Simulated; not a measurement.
Results of a calculation; reference values are marked as such.
Q: Coulomb parameter of the 6d shell of neutral darmstadtium in the model configuration [Rn] 5f14 6d7 7s1 7p2, as a second difference U = [E(n + 0.25) + E(n - 0.25) - 2 E(n)] / (0.25)^2 with all orbitals relaxed. "Bare": the charge of the atom changes with n. "Screened": the 7p shell takes up the change at fixed total charge, which measures U(6d,6d) + U(7p,7p) - 2 U(6d,7p). Code: a radial shooting solver on a logarithmic mesh with Libxc functionals. Model: scalar-relativistic Kohn-Sham, PBE, spin-unpolarised, spherical densities, finite nucleus; Fermi nuclear charge, rms radius 6.05 fm (estimated from 0.836 A^(1/3) + 0.57 fm). Estimate both.

A: U(bare) = 8.593 eV, U(screened by 7p) = 1.900 eV, against the Slater integral F0(6d,6d) = 13.743 eV with frozen orbitals. The step up makes a negative ion, whose loosely bound charge lowers the bare value.

Timing: 5 timed runs behind this needed 0.17 to 0.27 s of wall time each (median 0.19 s), on one thread (processor not recorded).
